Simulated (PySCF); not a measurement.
A made-up structure of C2H3BS, singlet:

```csv
atom,x (Å),y (Å),z (Å)
C1,-1.5926,-0.0338,-0.9123
C2,-0.6981,0.0647,-0.1072
B3,0.4145,0.1892,0.9012
S4,2.1119,-0.1459,0.5012
H5,3.1520,0.2974,1.2569
H6,0.2084,0.5217,2.0270
H7,1.9458,-0.4741,-0.7923
```

It is relaxed with PBE-D4/def2-SVP and then PBE0-D4/def2-TZVP (PySCF 2.14 with density fitting (its default auxiliary sets; JK sets also for MP2 and CCSD(T))). Atoms count as bonded within 1.22 times the sum of their covalent radii (H–H: 0.88 Å). The end point is not checked to be a true minimum.

Q: Does its bonding change? (A judgement: the text doesn't fix the answer.)

A: Computed: No: no bond forms or breaks.

Where it ends: The first stage lowers the energy by 1.61 eV in 24 steps. It ends as C₂H₃BS ([C][C][BH][SH2]):
```csv
atom,x (Å),y (Å),z (Å)
C1,-1.3138,0.1777,-1.0511
C2,-0.6387,0.2239,0.0172
B3,0.2909,0.2486,1.0868
S4,1.9810,-0.6822,0.5297
H5,2.9540,0.2026,0.8310
H6,0.3868,0.5872,2.2219
H7,1.9095,-0.3463,-0.7699
```

Labels in which every atom is bracketed show which atoms are joined, not bond orders.

For scale, one of the runs: PBE0-D4/def2-TZVP relaxation, 148 basis functions, launched by `OMP_NUM_THREADS=2 python run.py`. The run took 100 s on 2 CPU threads of an Intel Xeon Platinum 8375C (shared host), with 1.4 GiB of host memory at its peak.
